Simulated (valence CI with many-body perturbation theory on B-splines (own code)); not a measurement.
# Hs⁸⁷⁺: one-electron terms

Level of theory: configuration interaction combined with many-body perturbation theory (CI+MBPT): three valence electrons over a frozen Dirac-Fock core [Ar], a basis of 9 s, 9 p, 10 d, 8 f, 5 g, 3 h, 1 i functions for each j, with the one-electron correlation potential Σ1, the two-electron term Σ2, the three-electron term Σ3, Breit, model QED; selected CI, second order for the rest (own B-spline code, finite nucleus).

The last digits are not significant, and no measured levels were compared; by estimate large intervals hold to a few tenths of a per cent, small ones and those within an open d or f shell to about a per cent. The list stops below the first excitations out of the core. Only levels of the ground parity were solved; by the run's estimate the other parity begins above the list, which can be wrong where configurations are misplaced.

These are the spectroscopic orbitals of the CI (the correlating ones are not listed), shaped by the core and the other valence electrons. h is the expectation value of the core's Dirac-Fock operator, without the valence repulsion; Σ1 is computed up to l = 3 at one energy for each symmetry, that of its lowest orbital but kept below the first core excitation, so for empty shells it is not the orbital's own correlation shift; Breit and QED include the response of the core.

| Orbital | h (hartree) | Σ1 (cm⁻¹) | Breit (cm⁻¹) | QED (cm⁻¹) | ⟨r⟩ (bohr) |
| --- | --- | --- | --- | --- | --- |
| 4s1/2 | -320.77 | -10828 | 82676 | 63540 | 0.2123 |
| 5s1/2 | -195.86 | -4019 | 38441 | 30702 | 0.3483 |
| 6s1/2 | -131.83 | -1994 | 20631 | 17016 | 0.5185 |
| 4p1/2 | -314.89 | -12938 | 131178 | 14316 | 0.2055 |
| 5p1/2 | -192.97 | -4758 | 62405 | 6972 | 0.3428 |
| 6p1/2 | -130.21 | -2378 | 33149 | 3881 | 0.5144 |
| 4p3/2 | -280.85 | -10104 | 55483 | 14683 | 0.2326 |
| 5p3/2 | -176.31 | -4011 | 27625 | 7415 | 0.3767 |
| 6p3/2 | -120.85 | -2058 | 18519 | 4225 | 0.5553 |
| 3d3/2 | -500.06 | -25143 | 134332 | -5397 | 0.1021 |
| 4d3/2 | -273.51 | -12953 | 52722 | -999 | 0.2157 |
| 5d3/2 | -172.75 | -5128 | 26194 | -324 | 0.3624 |
| 3d5/2 | -483.5 | -17794 | 72677 | 2227 | 0.1075 |
| 4d5/2 | -266.88 | -11075 | 28968 | 1766 | 0.2223 |
| 5d5/2 | -169.4 | -4246 | 14372 | 1037 | 0.3705 |
| 4f5/2 | -260.81 | -30950 | 11155 | -2079 | 0.1936 |
| 5f5/2 | -166.58 | -11680 | 4939 | -977 | 0.3435 |
| 4f7/2 | -258.2 | -20175 | 3178 | -485 | 0.1968 |
| 5f7/2 | -165.2 | -7774 | 1712 | -167 | 0.3473 |
| 5g7/2 | -163.62 |  | 1118 | -370 | 0.3066 |
| 5g9/2 | -162.9 |  | 127 | 54.4 | 0.3088 |

Among the shells of the start configuration 3d3, Σ1 is largest in size for 3d3/2, where it is 0.023 % of h.

Lowest root of each symmetry, sizes in configuration state functions:

```
  J  Parity  Roots  Reference  Variational  Second order  Change by selected CI (cm⁻¹)  Change by second order (cm⁻¹)
3/2    even      2         71         5008          2554                         -9055                             -1
5/2    even      1         79         5475          3962                         -6550                             -4
```

Run time: the calculation behind this took 16 s of wall time on one thread of Intel Xeon 6975P-C (Granite Rapids). The host was shared with other jobs, which can slow a run.
